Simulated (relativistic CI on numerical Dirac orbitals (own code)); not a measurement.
## Inner-shell lines of Cf69+

Method of calculation: Dirac-Coulomb-Breit CI, KLI orbitals optimised for each configuration, QED by a radiative potential, valence Slater integrals scaled by 0.85 (own radial code, finite nucleus).

Configuration list (outside the closed core [Ne] 3s2 3d10): 3p6 4s, 3p5 4s2, 3p5 4s 4d, 3p5 4s 5s, 3p5 4p 5s, 3p6 4p, 3p5 4p 4d. Levels of other configurations are missing.

The table holds the strongest lines. The upper levels have an inner-shell vacancy. Auger decay, open to those above the ionisation limit, is not computed, and radiative decays to configurations outside the model are missing too. Absolute energies can be off by a few tenths of a per cent, and at this charge the scaling can make term splittings too narrow, so close lines can change order. LS names give the leading component, which can be well under half, for lower levels too. Brackets number the levels in order of energy.

```csv
λ (Å),Upper,Lower,A (s⁻¹),gA (s⁻¹)
3.18493,3p5 4s2 2P°_3/2 [4],3p6 4s 2S_1/2 [1],7.83e+13,3.13e+14
2.62328,3p5 4p 4d 4D_3/2 [21],3p6 4p 2P°_1/2 [2],3.57e+13,1.43e+14
2.61706,3p5 4s 4d 4P°_3/2 [6],3p6 4s 2S_1/2 [1],2.85e+13,1.14e+14
2.61588,3p5 4p 4d 4D_5/2 [39],3p6 4p 2P°_3/2 [3],1.74e+13,1.05e+14
2.61423,3p5 4p 4d 2F_5/2 [40],3p6 4p 2P°_3/2 [3],1.43e+13,8.55e+13
2.61403,3p5 4p 4d 2D_3/2 [42],3p6 4p 2P°_3/2 [3],3.58e+13,1.43e+14
2.61369,3p5 4s 4d 2P°_1/2 [9],3p6 4s 2S_1/2 [1],4.97e+13,9.95e+13
2.59792,3p5 4p 4d 2D_3/2 [47],3p6 4p 2P°_3/2 [3],2.28e+13,9.11e+13
2.56953,3p5 4p 4d 2D_5/2 [50],3p6 4p 2P°_3/2 [3],1.79e+14,1.08e+15
2.5662,3p5 4p 4d 2P_3/2 [52],3p6 4p 2P°_3/2 [3],1.47e+14,5.86e+14
2.56571,3p5 4p 4d 2P_1/2 [30],3p6 4p 2P°_1/2 [2],4.63e+14,9.27e+14
2.5656,3p5 4s 4d 2P°_3/2 [14],3p6 4s 2S_1/2 [1],4.49e+14,1.80e+15
2.56469,3p5 4p 4d 2D_3/2 [32],3p6 4p 2P°_1/2 [2],4.48e+14,1.79e+15
2.56459,3p5 4p 4d 2D_5/2 [54],3p6 4p 2P°_3/2 [3],2.56e+14,1.54e+15
2.56438,3p5 4p 4d 2P_1/2 [55],3p6 4p 2P°_3/2 [3],2.83e+14,5.66e+14
2.56267,3p5 4s 4d 2P°_1/2 [16],3p6 4s 2S_1/2 [1],4.49e+14,8.98e+14
2.55924,3p5 4p 4d 2P_3/2 [57],3p6 4p 2P°_3/2 [3],2.97e+14,1.19e+15
2.55706,3p5 4p 4d 2S_1/2 [59],3p6 4p 2P°_3/2 [3],1.86e+14,3.73e+14
2.55502,3p5 4p 4d 2D_5/2 [60],3p6 4p 2P°_3/2 [3],3.14e+13,1.88e+14
2.38986,3p5 4s2 2P°_1/2 [35],3p6 4s 2S_1/2 [1],3.99e+13,7.97e+13
2.05586,3p5 4p 4d 2D_3/2 [76],3p6 4p 2P°_1/2 [2],1.74e+14,6.96e+14
2.05413,3p5 4p 4d 4D_3/2 [88],3p6 4p 2P°_3/2 [3],7.68e+13,3.07e+14
2.05411,3p5 4s 4d 4D°_1/2 [64],3p6 4s 2S_1/2 [1],1.84e+14,3.68e+14
2.05261,3p5 4s 4d 2P°_3/2 [66],3p6 4s 2S_1/2 [1],1.82e+14,7.26e+14
2.05198,3p5 4p 4d 4D_3/2 [91],3p6 4p 2P°_3/2 [3],1.07e+14,4.27e+14
2.0516,3p5 4p 4d 2D_5/2 [92],3p6 4p 2P°_3/2 [3],1.75e+14,1.05e+15
2.05148,3p5 4p 4d 4P_1/2 [93],3p6 4p 2P°_3/2 [3],1.83e+14,3.65e+14
2.05099,3p5 4p 4d 2P_1/2 [77],3p6 4p 2P°_1/2 [2],1.85e+14,3.70e+14
2.03435,3p5 4s 5s 2P°_3/2 [68],3p6 4s 2S_1/2 [1],3.14e+13,1.26e+14
2.03407,3p5 4p 5s 2P_1/2 [81],3p6 4p 2P°_1/2 [2],4.15e+13,8.30e+13
2.03382,3p5 4p 5s 2D_3/2 [82],3p6 4p 2P°_1/2 [2],4.06e+13,1.62e+14
2.03347,3p5 4s 5s 2P°_1/2 [69],3p6 4s 2S_1/2 [1],4.07e+13,8.15e+13
2.03234,3p5 4p 5s 2D_5/2 [97],3p6 4p 2P°_3/2 [3],3.84e+13,2.30e+14
2.03023,3p5 4p 5s 2P_3/2 [99],3p6 4p 2P°_3/2 [3],2.88e+13,1.15e+14
1.67606,3p5 4p 5s 2D_5/2 [116],3p6 4p 2P°_3/2 [3],1.31e+13,7.88e+13
```

The calculation behind this took 0.36 s of wall time on one thread (processor not recorded).
